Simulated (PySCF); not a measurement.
**Electron correlation in Mt⁸²⁺ (meitnerium, charge +82)**

[Ar] 3d9, 2D determinant. Calculation: PySCF 2.14, in an uncontracted even-tempered set (16 s from 30 bohr⁻², ratio 2.5; 13 p from 39 bohr⁻², ratio 2.5; 7 d from 39 bohr⁻², ratio 2.5; 4 f from 150 bohr⁻², ratio 2.7; 3 g from 230 bohr⁻², ratio 2.7); scalar relativity by spin-free X2C-1e. Frozen: [Ne]; 17 electrons correlated; the 22 highest virtual orbitals of each spin left out.

MP2 pair energies summed by pair of shells (mhartree):

| pair | energy | share (%) |
| --- | --- | --- |
| 3d-3d | -339.68 | 44.4 |
| 3p-3d | -244.85 | 32.0 |
| 3p-3p | -75.32 | 9.8 |
| 3s-3d | -58.91 | 7.7 |
| 3s-3p | -40.36 | 5.3 |
| 3s-3s | -6.51 | 0.8 |

Total MP2 correlation energy: -765.62 mhartree.

At this charge the one-electron X2C treatment keeps the bare 1/r₁₂, with no two-electron picture change or Breit term. The effect here is smaller than on the frozen 1s shell; and a scalar Hamiltonian misses the large spin-orbit splitting of the p shells, which matters for ns² → np² pairs.
